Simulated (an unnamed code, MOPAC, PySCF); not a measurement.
Enthalpy of formation at 298 K: 6 cases among radicals of chlorinated organics, in kcal/mol, species as SMILES. Terms: 6-31G* and kin with 6d, 5d where marked; valence correlation only; non-relativistic; no dispersion term unless named; no spin-orbit coupling; UHF or UKS for open shells. CBS marks a two-point X^-3 extrapolation of the correlation energy; Hartree-Fock from the larger set. [CCSD(T)-MP2]/basis is that difference in the basis named. First-principles rows: single points at B3LYP-D3(BJ) geometries (unnamed code), with unscaled harmonic terms from B3LYP/6-31G* (unnamed code) at its own minima, enthalpies of formation by atomisation with measured atoms. Semi-empirical rows: MOPAC heats of formation at their own minima for 298 K.

Coupled cluster (unnamed code) is a level with limits of its own, used here on species with T1 under 0.025 (0.045 for open shells) and stable references: (a) RI-MP2/CBS(aug-cc-pV(T+d)Z,aug-cc-pV(Q+d)Z)+[CCSD(T)-MP2]/aug-cc-pV(T+d)Z; (b) RI-MP2/CBS(cc-pV(T+d)Z,cc-pV(Q+d)Z)+[CCSD(T)-MP2]/cc-pV(T+d)Z; (c) CCSD(T)/CBS(cc-pV(T+d)Z,cc-pV(Q+d)Z).

| species | atoms | coupled cluster | difference of B3LYP/STO-3G (unnamed code) | difference of AM1 (MOPAC) | difference of M06-2X/6-31G* (5d) (PySCF) | difference of MP2/6-31G* (unnamed code) | difference of B3LYP/def2-TZVPD (unnamed code) | difference of B2PLYP-D3(BJ)/def2-TZVPD (unnamed code + dftd3) |
|---|---|---|---|---|---|---|---|---|
| F[C](F)Cl | 4 | -66.0 (b) | -15.6 | -24.2 | -4.3 | 7.0 | 2.2 | 0.9 |
| F[C](Cl)Cl | 4 | -22.9 (b) | -11.2 | -19.4 | -0.1 | 13.2 | 3.8 | 1.1 |
| Cl[CH]CCl | 7 | 13.0 (a) | -78.7 | -18.8 | 0.1 | 43.8 | 5.2 | 4.4 |
| FC(F)(F)[CH]Cl | 7 | -132.5 (b) | -14.2 | -11.9 | -9.9 | 16.8 | 8.6 | 5.0 |
| F[C](F)C(Cl)Cl | 7 | -74.4 (b) | -44.4 | -27.9 | -6.8 | 22.7 | 9.0 | 3.9 |
| [CH](C[C@H](C)Cl)Cl | 13 | 0.4 (c) | -190.9 | -18.5 | -3.9 | 82.7 | 12.6 | 9.3 |

```csv
level,cases,mean signed difference,mean absolute difference,median absolute difference,largest absolute difference
B3LYP/STO-3G (unnamed code),6,-59.17,59.17,30.00,190.9
AM1 (MOPAC),6,-20.12,20.12,19.10,27.9
M06-2X/6-31G* (5d) (PySCF),6,-4.15,4.18,4.10,9.9
MP2/6-31G* (unnamed code),6,31.03,31.03,19.75,82.7
B3LYP/def2-TZVPD (unnamed code),6,6.90,6.90,6.90,12.6
B2PLYP-D3(BJ)/def2-TZVPD (unnamed code + dftd3),6,4.10,4.10,4.15,9.3
```

B3LYP/STO-3G lies above in 0 of 6 cases and within 2 kcal/mol in 0; mean signed difference -59.17 kcal/mol, mean absolute 59.17 kcal/mol (13.40 over the 2 cases of up to 4 atoms, 82.05 over the larger). These figures hold for the species listed.

How the rows were picked: cases drawn at random among the computed members of the class with clean coupled-cluster diagnostics. The batch they came from held 21 cases of this property in the class: 0 with a tabulated value, 13 with clean coupled cluster alone, 8 with neither, which enter no statistics. The levels are drawn from those run on every case listed, the commonest habits more often. No case is left out for the size of its miss. Left out are saddle points of the reference geometry, anions that the best level run finds unbound, excited spin states, species near biochemistry, 298 K rows of species without real B3LYP wavenumbers, cases with under five habitual levels, runs that failed or that the program found above a lower state of the same kind, table entries that another table contradicts, and a share of species set aside by lot.
